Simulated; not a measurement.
Input:

Input:
```yaml
crystal:
  periodic: [false, false, false]
  atoms:
    - {symbol: Ta, position_ang: [-0.00000000, -0.00000000, -0.02360009]}
    - {symbol: H, position_ang: [0.00000000, 0.00000000, 1.72280677]}
basis:
  gaussian:
    orbitals: def2-TZVP
magnetization: {spin_polarized: true, initial_magnetization: 2}
correlation: {method: mp2, electrons: outside_noble_gas}
relax: {f_tol: 0.003, max_steps: 100}
```

Q: Which total energy does the run end on?

A: -56.91687 Eh (MP2/def2-TZVP). The basis has 46 functions.

The spin state was set by rule; other spins were not relaxed.

The determinant is spin-contaminated: <S^2> is 2.50 against 2.00 for a pure state.
